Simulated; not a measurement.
Rn22+, configuration [Kr] 4d10 4f14 5s2 5p2 (the NIST ground configuration). Calculated with a radial shooting solver on a logarithmic mesh with Libxc functionals: non-relativistic Kohn-Sham, PBE, spin-polarised, spherical densities, point nucleus; open shells are filled with parallel spins first (spin-orbit coupling, left out, can overturn this in heavy ions); relativity is left out, which matters for an element this heavy.

X-ray form factor f0, the Fourier transform of the density (f0(0) = 64):

| sin(theta)/lambda (1/angstrom) | f0 (electrons) |
|---|---|
| 0.05 | 63.833 |
| 0.1 | 63.339 |
| 0.15 | 62.532 |
| 0.2 | 61.436 |
| 0.25 | 60.082 |
| 0.3 | 58.507 |
| 0.4 | 54.856 |
| 0.5 | 50.801 |
| 0.6 | 46.624 |
| 0.8 | 38.682 |
| 1 | 31.905 |
| 1.25 | 25.308 |
| 1.5 | 20.608 |
| 2 | 15.322 |

Time and hardware: the calculation behind this took 0.22 s of wall time on one thread (processor not recorded).
